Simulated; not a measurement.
Sg15+, configuration [Rn] 5f4.5 6f0.5 (fractional occupations, a model configuration). All-electron calculation, Dirac Kohn-Sham, LDA (Slater exchange, Perdew-Wang correlation), spin-unpolarised, spherical densities, finite nucleus; open shells fill j = l - 1/2 first; Fermi nuclear charge, rms radius 5.97 fm (estimated from 0.836 A^(1/3) + 0.57 fm). Program: a radial shooting solver on a logarithmic mesh with Libxc functionals.

Radial electron density D(r) = 4 pi r^2 rho(r):

```
   r/bohr * D(r) (the largest magnitude, 212, reaches the edge; | marks zero)
0.0008493 |          *
0.0009887 |            *
 0.001142 |              *
 0.001319 |                 *
 0.001523 |                    *
 0.001773 |                       *
 0.002048 |                          *
 0.002365 |                             *
 0.002753 |                                 *
 0.003179 |                                    *
 0.003672 |                                        *
 0.004274 |                                          *
 0.004936 |                                            *
 0.005701 |                                              *
 0.006584 |                                              *
 0.007665 |                                              *
 0.008852 |                                            *
  0.01022 |                                          *
   0.0119 |                                        *
  0.01374 |                                       *
  0.01587 |                                       *
  0.01848 |                                         *
  0.02134 |                                             *
  0.02465 |                                                 *
  0.02846 |                                                    *
  0.03314 |                                                      *
  0.03827 |                                                     *
   0.0442 |                                                  *
  0.05145 |                                              *
  0.05942 |                                            *
  0.06862 |                                              *
  0.07989 |                                                   *
  0.09226 |                                                      *
   0.1066 |                                                     *
   0.1231 |                                               *
   0.1433 |                                       *
   0.1654 |                                    *
   0.1911 |                                      *
   0.2224 |                                         *
   0.2569 |                                       *
   0.2967 |                                *
   0.3454 |                       *
   0.3989 |                 *
   0.4606 |               *
    0.532 |              *
   0.6193 |            *
   0.7153 |         *
    0.826 |       *
   0.9616 |    *
    1.111 |   *
    1.283 | *
    1.493 |*
    1.724 *
    1.991 *
      2.3 *
    2.677 *
    3.092 *
    3.571 *
```

D(r) has 4 maxima, at r = 0.00648, 0.0337, 0.0960, 0.232 bohr, and minima at 0.0147, 0.0594, 0.167 bohr, inside which lie 2.18, 10.68, 30.13 electrons.

The calculation behind this needed 0.2 s of wall time on one thread (processor not recorded).
